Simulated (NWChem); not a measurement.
```csv
,SMILES,formula,geometry optimised at
A,[Br][Ag]<-[OH2],AgH2OBr,PBE0/def2-SVP
B,S[Te]Cl,HTeSCl,PBE0/def2-SVP
C,[SH][Ba][Cl],BaHSCl,PBE0/def2-SVP
D,Cl[Se]S,HSeSCl,PBE0/def2-SVP
```

Problem. Rank by vertical ionisation energy (ΔSCF), lowest first, as NWChem gives it at PBE/def2-SVP; def2 core potentials past Kr. Flexible species stand in one conformer each, which need not be the lowest.

Solution. C (8.10 eV), B (8.47 eV), A (8.72 eV), D (8.96 eV)
